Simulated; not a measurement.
Reactions of `[BH2][GaH][SiH2]C`.

Computed with an electronic-structure code on PBE0-D4/def2-TZVP structures; ΔE is electronic, products minus reactants. CBS: MP2 limit from def2 TZ/QZ plus the TZ coupled-cluster correction, frozen cores. This one scheme is used for every species. DFT in def2-TZVPP. For Ga, Ge outer-core shells are correlated without core-valence functions, which leaves a few kJ/mol of doubt a bond. Scalar relativity is left out up to krypton. One conformer a species, not always the lowest. Close contacts that the SMILES don't draw, and that count in the energies: H···Al 1.92 Å in `B[S][Al]([F])[F]`.

```
                                                                              reaction  CCSD(T)/CBS(def2) (eV)
                                   `[BH2][GaH][SiH2]C` + H₂ → `[BH2][GaH][SiH3]` + CH₄                   -0.33
                                  `[BH2][GaH][SiH2]C` + H₂ → `[BH2][GaH2]` + `C[SiH3]`                    0.00
                                  `[BH2][GaH][SiH2]C` + HCl → `C[SiH2][GaH][Cl]` + BH₃                       ?
                                    `[BH2][GaH][SiH2]C` → `[BH2][GaH][CH3]` + `[SiH2]`                    2.70
                                        `[BH2][GaH][SiH2]C` → `[BH2][GaH2]` + `C[SiH]`                       ?
       `[BH2][GaH][SiH2]C` + `[F][Al]([F])[SH]` → `B[S][Al]([F])[F]` + `C[SiH2][GaH2]`                   -1.06
                 `[BH2][GaH][SiH2]C` + `[NH2][GeH3]` → `B[NH][GeH3]` + `C[SiH2][GaH2]`                   -1.59
`[BH2][GaH][SiH2]C` + `[SH][Al]([Cl])[Cl]` → `C[S][Al]([Cl])[Cl]` + `[BH2][GaH][SiH3]`                    0.56
```

(1) Fill in the missing values. (Best estimate.)

Largest T1 diagnostic: 0.015, for `B[S][Al]([F])[F]`.

Results:

(1) The calculation gave: `[BH2][GaH][SiH2]C` + HCl → `C[SiH2][GaH][Cl]` + BH₃: -1.44 eV; `[BH2][GaH][SiH2]C` → `[BH2][GaH2]` + `C[SiH]`: +2.63 eV.

Wall-clock times of runs on species here (2 to 12 atoms): PBE0-D4/def2-TZVPP single point (19 runs), 0.05 to 17 s each on 2 to 4 threads; PBE0-D4/def2-TZVP relaxation (19 runs), 0.15 s to 2.5 min each on 2 to 4 threads; CCSD(T)/def2-TZVPP single point (19 runs), 0.1 s to 6.2 min each on 2 to 4 threads, plus one NVIDIA H100 GPU for one of the runs; PBE0-D4/def2-TZVP vibrational analysis (19 runs), 0.15 s to 4.3 min each on 2 to 4 threads. They ran on various AMD EPYC, Arm Neoverse and Intel Xeon processors (where recorded). Some hosts and some GPUs were shared, so the times are rough. The program was a development build.
